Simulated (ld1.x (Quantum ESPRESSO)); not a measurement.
**Pseudopotential generation for At: RRKJ, PBE, scalar-relativistic.**

Input for ld1.x (Quantum ESPRESSO) 7.5:

```
&input
   title='At', zed=85., rel=1, dft='PBE', iswitch=3,
   config='[Xe] 4f14 5d10 6s2 6p4.5',
   nld=2, rlderiv=2.25, eminld=-4.0, emaxld=5.0, deld=0.02
 /
 &inputp
   pseudotype=2, tm=.false., lloc=-1, rcloc=1.75,
   nlcc=.true., rcore=1.10,
   file_pseudopw='At.UPF', file_wfcaegen='ae.wfc', file_wfcncgen='nc.wfc', file_beta='beta', file_chi='chi'
 /
2
6S  1  0   2.00   0.00  1.80  1.80  0.0
6P  2  1   4.50   0.00  2.05  2.05  0.0
 &test
   configts(1)='6s2 6p4.5'
 /
```

Command:

```bash
ld1.x < At.in > At.out
```

Output (shortened: banner, matrices, multipoles, cross overlaps and the repeated all-electron block are left out):

```
[... start of the log left out ...]
     s(3D/3D) =  1.000000  <r> =   0.1528  <r2> =    0.0273  r(max) =   0.1265
     s(5S/5S) =  1.000000  <r> =   0.7885  <r2> =    0.6956  r(max) =   0.7370
     s(5P/5P) =  1.000000  <r> =   0.8950  <r2> =    0.9010  r(max) =   0.8248
     s(4D/4D) =  1.000000  <r> =   0.4064  <r2> =    0.1903  r(max) =   0.3706
     s(4F/4F) =  1.000000  <r> =   0.4177  <r2> =    0.2071  r(max) =   0.3270
     s(5D/5D) =  1.000000  <r> =   1.1218  <r2> =    1.4449  r(max) =   0.9703
     s(6S/6S) =  1.000000  <r> =   1.9377  <r2> =    4.2250  r(max) =   1.7029
     s(6P/6P) =  1.000000  <r> =   2.5490  <r2> =    7.4122  r(max) =   2.1594

     ------------------------ End of All-electron run ------------------------

     --------------------- Generating NC pseudopotential ---------------------

      Generating local potential from pseudized AE potential:
      Matching radius rcloc =   1.7500

      Local pseudo, rcloc= 1.746 Estimated cut-off energy=     8.14 Ry

      Computing core charge for nlcc:

       r > 1.11 : true rho core
       r < 1.11 : rho core = a sin(br)/r    a=  26.73  b=   2.26

      Integrated core pseudo-charge :  19.87
     Message from routine compute phi:
     negative determinant

      ld=  -0.150318 f2ae  1.388759 faenor  0.439415
           0        1286        1285   100.21809323022492

 %%%%%%%%%%%%%%%%%%%%%%%%%%%%%%%%%%%%%%%%%%%%%%%%%%%%%%%%%%%%%%%%%%%%%%%%%%%%%%
     Error in routine compute_chi (1):
     n is too large
 %%%%%%%%%%%%%%%%%%%%%%%%%%%%%%%%%%%%%%%%%%%%%%%%%%%%%%%%%%%%%%%%%%%%%%%%%%%%%%

     stopping ...
```

The run stopped because the Bessel-function wave could not be built (negative determinant in compute_phi), and the routine for χ then failed on it.

The run took about 0.1 s on one core of a shared server CPU.
